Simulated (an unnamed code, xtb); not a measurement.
# Relaxing a trial structure of CHFInO

The starting geometry of this gas-phase doublet was built from a drawn formula by distance geometry; its bonds are those of `O=[C](F)[InH]`.

```xyz
5

C    -1.2503   -2.5766   -1.8121
F    -1.5482   -1.3598   -1.5095
In    0.1633   -3.7482   -0.8976
O    -1.7932   -3.1636   -2.7867
H     1.8023   -3.9521   -0.6148
```

Question: Predict what becomes of its bonds when it is optimised with r2SCAN-D4/def2-SVP.

Answer: It keeps its bonds, and is `O=[C](F)[InH]`. Distances that change by over a tenth: C1–In3 (2.05 → 2.26 Å).

The energy falls by 0.69 eV over 20 steps:

```json
{"step": "1", "E − E(last) (eV)": "0.686"}
{"step": "3", "E − E(last) (eV)": "0.285"}
{"step": "5", "E − E(last) (eV)": "0.042"}
{"step": "7", "E − E(last) (eV)": "0.013"}
{"step": "9", "E − E(last) (eV)": "0.004"}
{"step": "12", "E − E(last) (eV)": "0.001"}
{"step": "14", "E − E(last) (eV)": "0.000"}
{"step": "16", "E − E(last) (eV)": "0.000"}
{"step": "18", "E − E(last) (eV)": "0.000"}
{"step": "20", "E − E(last) (eV)": "0.000"}
```

Final geometry (Å):

```yaml
atoms:
  - { symbol: C, position_ang: [-1.2444, -2.6724, -1.9207] }
  - { symbol: F, position_ang: [-1.4964, -1.4014, -1.4599] }
  - { symbol: In, position_ang: [0.0675, -3.8138, -0.4784] }
  - { symbol: O, position_ang: [-1.7504, -3.0496, -2.9249] }
  - { symbol: H, position_ang: [1.7976, -3.8631, -0.8368] }
```

From the same start GFN2-xTB ends elsewhere, differing in C1–F2 (3.08 against 1.38 Å here), F2–In3 (2.05 against 3.04 Å here).

The end wasn't checked by frequencies. Open shells are spin-unrestricted. Atoms past krypton carry core potentials, without spin–orbit terms. Run with the unnamed code, 68 s on 1 thread of Intel(R) Xeon(R) 6975P-C (Granite Rapids), with other jobs on the host.
